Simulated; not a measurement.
## What each rung costs, and what it gives

Saddle point of C$_{2}$H$_{11}$AlOSi, closed shell (C₂H₇AlO ([CH3][Al]([CH3])[OH]) + SiH₄ → C₂H₉AlSi ([CH3][Al]([CH3])[SiH3]) + H₂O (still joined by a long Al–O bond); bonds formed: Al1–Si6, O2–H5; bonds broken: H5–Si6; bonds weakened to dative contacts: Al1–O2), PBE0-D4/def2-TZVP structure:

```
atom    x (Å)    y (Å)    z (Å)
 Al1  -0.1609   0.0179   0.5267
  O2   1.3502   0.9283   1.1317
  C3  -1.6960   1.1994   0.2847
  C4  -0.2160  -1.8244   1.1510
  H5   1.4752   0.6761  -0.0704
 Si6   1.1666  -0.0354  -1.8143
  H7   1.2914   1.8800   1.2635
  H8  -2.4890   0.7119  -0.2899
  H9  -1.4423   2.1284  -0.2340
 H10  -2.1295   1.4740   1.2535
 H11  -0.5802  -1.8667   2.1837
 H12  -0.8903  -2.4381   0.5467
 H13   0.7702  -2.2956   1.1338
 H14   1.3321   1.1506  -2.7036
 H15   2.2931  -0.9760  -2.0711
 H16  -0.0747  -0.7303  -2.2920
```

Barriers are electronic and count from the start structure reached by relaxing down the imaginary mode.

Computed with an electronic-structure code (basis: as named in each row); correlated methods freeze the cores. B3LYP uses VWN-RPA correlation. Extrapolation: Hartree–Fock as exp(−7.88 √X), correlation as X^−2.97.

Times are rough, for one single point on 8 threads of a shared host (Arm Neoverse V2).

The estimate by CCSD(T) at an estimated basis limit (MP2 extrapolated from triple and quadruple zeta, plus CCSD(T) − MP2 in triple zeta) is 36.78 kcal/mol.

```json
{"method": "HF", "basis": "STO-3G", "time (s)": "under 1", "barrier (kcal/mol)": "48.98", "method less estimate": "12.20"}
{"method": "PBE-D4", "basis": "STO-3G", "time (s)": "under 1", "barrier (kcal/mol)": "14.58", "method less estimate": "-22.20"}
{"method": "SPW92", "basis": "def2-SVP", "time (s)": "under 1", "barrier (kcal/mol)": "17.71", "method less estimate": "-19.07"}
{"method": "B3LYP-D4", "basis": "6-31G", "time (s)": "under 1", "barrier (kcal/mol)": "30.77", "method less estimate": "-6.01"}
{"method": "PBE-D4", "basis": "def2-SVP", "time (s)": "under 1", "barrier (kcal/mol)": "24.21", "method less estimate": "-12.57"}
{"method": "PBE0-D4", "basis": "def2-SVP", "time (s)": "under 1", "barrier (kcal/mol)": "28.36", "method less estimate": "-8.42"}
{"method": "SPW92", "basis": "def2-TZVPP", "time (s)": "1", "barrier (kcal/mol)": "20.60", "method less estimate": "-16.18"}
{"method": "PBE-D4", "basis": "def2-TZVPP", "time (s)": "2", "barrier (kcal/mol)": "26.26", "method less estimate": "-10.52"}
{"method": "BLYP-D4", "basis": "def2-TZVPP", "time (s)": "2", "barrier (kcal/mol)": "33.15", "method less estimate": "-3.63"}
{"method": "BHLYP-D4", "basis": "def2-TZVPP", "time (s)": "2", "barrier (kcal/mol)": "40.34", "method less estimate": "3.57"}
{"method": "B3LYP-D4", "basis": "def2-TZVPP", "time (s)": "2", "barrier (kcal/mol)": "35.57", "method less estimate": "-1.21"}
{"method": "PBE0-D4", "basis": "def2-TZVPP", "time (s)": "3", "barrier (kcal/mol)": "29.99", "method less estimate": "-6.79"}
{"method": "CAM-B3LYP-D4", "basis": "def2-TZVPP", "time (s)": "3", "barrier (kcal/mol)": "36.99", "method less estimate": "0.21"}
{"method": "wB97M-V", "basis": "def2-SVP", "time (s)": "3", "barrier (kcal/mol)": "33.63", "method less estimate": "-3.15"}
{"method": "r2SCAN-D4", "basis": "def2-TZVPP", "time (s)": "3", "barrier (kcal/mol)": "30.33", "method less estimate": "-6.45"}
{"method": "r2SCAN0-D4", "basis": "def2-TZVPP", "time (s)": "4", "barrier (kcal/mol)": "32.98", "method less estimate": "-3.80"}
{"method": "PBE-QIDH", "basis": "def2-TZVPP", "time (s)": "5", "barrier (kcal/mol)": "34.23", "method less estimate": "-2.55"}
{"method": "B2PLYP", "basis": "def2-TZVPP", "time (s)": "5", "barrier (kcal/mol)": "37.08", "method less estimate": "0.31"}
{"method": "RPA on PBE", "basis": "def2-TZVPP", "time (s)": "6", "barrier (kcal/mol)": "36.86", "method less estimate": "0.08"}
{"method": "CCSD(T)", "basis": "def2-SVP", "time (s)": "6", "barrier (kcal/mol)": "38.01", "method less estimate": "1.23"}
{"method": "wB97X-V", "basis": "def2-TZVPP", "time (s)": "6", "barrier (kcal/mol)": "35.89", "method less estimate": "-0.89"}
{"method": "wB97M-V", "basis": "def2-TZVPP", "time (s)": "7", "barrier (kcal/mol)": "36.18", "method less estimate": "-0.59"}
{"method": "B97M-V", "basis": "def2-TZVPP", "time (s)": "8", "barrier (kcal/mol)": "33.77", "method less estimate": "-3.01"}
{"method": "MP2", "basis": "def2-QZVPP", "time (s)": "23", "barrier (kcal/mol)": "37.07", "method less estimate": "0.29"}
{"method": "CCSD(T)", "basis": "def2-TZVPP", "time (s)": "240", "barrier (kcal/mol)": "36.97", "method less estimate": "0.19"}
```

All methods are single points on the PBE0-D4 structures.

No T1 diagnostic of these runs exceeds 0.012.

Labels in which every atom is bracketed show which atoms are joined, not bond orders.
